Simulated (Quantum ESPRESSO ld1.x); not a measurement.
Results of a calculation; reference values are marked as such.
Po IV, 81 electrons, occupied as [Hg] 6p1. Level of theory: Dirac Kohn-Sham, BLYP, spin-unpolarised, spherical densities, point nucleus; open shells are shared between the two j in proportion to 2j + 1 (ld1.x of Quantum ESPRESSO 7.5).

Normalised radial functions P(r) = r R(r) (large component), r in bohr:

```
   r/bohr * 6p1/2 (the largest magnitude, 0.788, reaches the edge; | marks zero)
 0.001089                             *
 0.001267                             *
 0.001475                             *
 0.001718                             *
 0.001984                             *
 0.002309                             *
 0.002688                             *
  0.00313                             |*
 0.003643                             |*
 0.004208                             |*
 0.004899                             |*
 0.005703                             |*
 0.006639                             |*
 0.007667                             | *
 0.008926                             | *
  0.01039                             | *
   0.0121                             |  *
  0.01408                             |  *
  0.01626                             |  *
  0.01893                             |   *
  0.02204                             |   *
  0.02566                             |   *
  0.02987                             |   *
   0.0345                             |   *
  0.04016                             |   *
  0.04676                             |  *
  0.05443                             |*
  0.06337                            *|
  0.07318                           * |
  0.08519                         *   |
  0.09918                       *     |
   0.1155                       *     |
   0.1344                        *    |
   0.1552                          *  |
   0.1807                             *
   0.2104                             |   *
   0.2449                             |      *
   0.2851                             |        *
   0.3293                             |       *
   0.3833                             |   *
   0.4463                           * |
   0.5195                     *       |
   0.6048                 *           |
   0.6985               *             |
   0.8132                  *          |
   0.9467                         *   |
    1.102                             |   *
    1.273                             |            *
    1.482                             |                    *
    1.725                             |                         *
    2.008                             |                          *
    2.338                             |                        *
      2.7                             |                    *
    3.143                             |              *
    3.659                             |         *
     4.26                             |    *
    4.959                             |  *
    5.727                             |*
    6.667                             *
    7.762                             *
```

6p1/2: eigenvalue -32.674 eV, 4 radial nodes at r = 0.0607, 0.179, 0.425, 1.02 bohr, <r> = 2.21 bohr, 90 % of the charge inside 3.19 bohr.

Cost: the calculation behind this took 1.2 s of wall time on one thread (processor not recorded).
